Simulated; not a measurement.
The gradient vanishes at this geometry of ClH3OSi2 (point group C1).

```xyz
7

O     -0.9369     1.3420     0.3368
Si     1.6748    -1.1035    -0.0412
Cl    -0.4228    -1.3769    -1.3326
Si    -0.3817    -0.2024     0.5658
H     -0.3130     1.9311    -0.1201
H      1.8533     0.2505    -0.7643
H     -1.4738    -0.8407     1.3556
```
Charge 0, spin multiplicity 1.

### Question
Minimum or saddle, according to PBE/def2-TZVP, restricted?

### Answer
Minimum. Modes (cm⁻¹): 159, 182, 206, 343, 412, 429, 552, 634, 666, 771, 871, 907, 1929, 2180, 3730. Another start of this set ends 35.7 kcal/mol lower at this level (bonds 1 Cl–Si, 3 H–Si, 2 O–Si; Cs).
